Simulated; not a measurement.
C₂H₄SiTe, SMILES `C=C1[SiH2][Te]1`, relaxed with RKS PBE-D4/def2-SVP from a rough embedded geometry. The force threshold is 0.03 eV/Å; the program also tests the step.

The species carries charge 0 and has multiplicity 1. Te takes the def2 core potential.

Start:

```xyz
8

C     0.974   -0.269   -1.221
C    -0.009    0.041   -0.483
Si   -0.684    0.216    1.247
Te   -2.190    0.659   -0.256
H     0.887   -0.191   -2.360
H     1.967   -0.592   -0.854
H    -0.862   -1.141    1.926
H    -0.083    1.278    2.002
```

Question: How much energy does the relaxation release, and in how many steps? (An estimate is asked.)

Answer: the program gave: 128.93 kJ/mol, in 6 steps, 1 of them rejected.

Question: Which bonds change most? (An estimate is asked.)

Answer: The calculation gave: Si3–Te4 from 2.173 to 2.495 Å; C2–Te4 from 2.278 to 2.200 Å; C1–C2 from 1.268 to 1.341 Å; Si3–H8 from 1.435 to 1.500 Å.

Question: Give the relaxed structure. (Best estimate.)

Answer: Computed: 
```xyz
8

C     0.948   -0.251   -1.296
C    -0.021    0.018   -0.410
Si   -0.605    0.143    1.326
Te   -2.114    0.674   -0.589
H     0.806   -0.177   -2.387
H     1.946   -0.566   -0.941
H    -0.855   -1.110    2.113
H    -0.105    1.268    2.184
```
